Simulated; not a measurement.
All values below come from frozen-core CCSD(T)/cc-pVQZ // B3LYP-D3(BJ)/def2-TZVP. The restricted HF reference is unstable towards unrestricted orbitals.

Input:
```yaml
crystal:
  periodic: [false, false, false]
  atoms:
    - { symbol: B, position_ang: [2.250472, -0.232997, 0.002448] }
    - { symbol: B, position_ang: [0.726199, -0.123357, -0.070094] }
    - { symbol: Si, position_ang: [-1.216023, 0.095332, -0.049909] }
    - { symbol: H, position_ang: [3.417843, -0.317111, 0.058188] }
    - { symbol: H, position_ang: [-1.97213, -1.169486, 0.12106] }
    - { symbol: H, position_ang: [-1.762179, 0.803808, -1.233355] }
    - { symbol: H, position_ang: [-1.442956, 0.945349, 1.153631] }
basis:
  gaussian: { orbitals: cc-pVQZ }
correlation:
  method: ccsd_t
```

Output:

```
Functional definition: HF
1701 factors; integrals over basis functions are off by at most 1.2e-3 eV
mean field evaluation 1: about -9264.1296 eV, gradient 1.7e1 eV
mean field evaluation 2: about -9264.1310 eV, gradient 1.7e1 eV
mean field evaluation 4: about -9265.7394 eV, gradient 1.5e0 eV
mean field evaluation 8: about -9265.7502 eV, gradient 1.3e-3 eV
mean field evaluation 16: about -9265.5697 eV, gradient 5.1e0 eV
mean field evaluation 32: about -9265.7493 eV, gradient 6.1e-2 eV
mean field evaluation 64: about -9265.6508 eV, gradient 2.3e-2 eV
mean field -9265.75018999 eV, -340.5100389309 hartree, gradient 6.2e-7 eV, S^2 0.000000; 6 other end points of the search recorded, 0 dependent functions left out; unrestricted orbitals would lower it
determinant -9265.75018999 eV, -340.5100389309 hartree, with singles and doubles -9275.96502426 eV, -340.8854271668 hartree
determinant -9265.65082281 eV, -340.5063872546 hartree, with singles and doubles -9275.86776771 eV, -340.8818530543 hartree
determinant -9265.75018999 eV, -340.5100389309 hartree, with singles and doubles -9275.58337639 eV, -340.8714018661 hartree
determinant -9265.65082281 eV, -340.5063872546 hartree, with singles and doubles -9275.48629819 eV, -340.8678343081 hartree
mean field evaluation 96: about -9265.7502 eV, gradient 5.1e-2 eV
7 core orbitals not correlated
reference -9265.75018999 eV, -340.5100389309 hartree; 7, 7 occupied and 275, 275 virtual orbitals, 1701 factors
second order -8.55997451 eV of doubles, -0.00000000 eV of singles
cycle   1  -9.83318780 eV  change   -1.4e-6 eV  update   1.6e-6
perturbative correction -0.41439811 eV, -0.0152288497 hartree
Total energy: -9275.99777589 eV, -340.8866307669 hartree
```

Cost: very roughly 80 core-minutes.
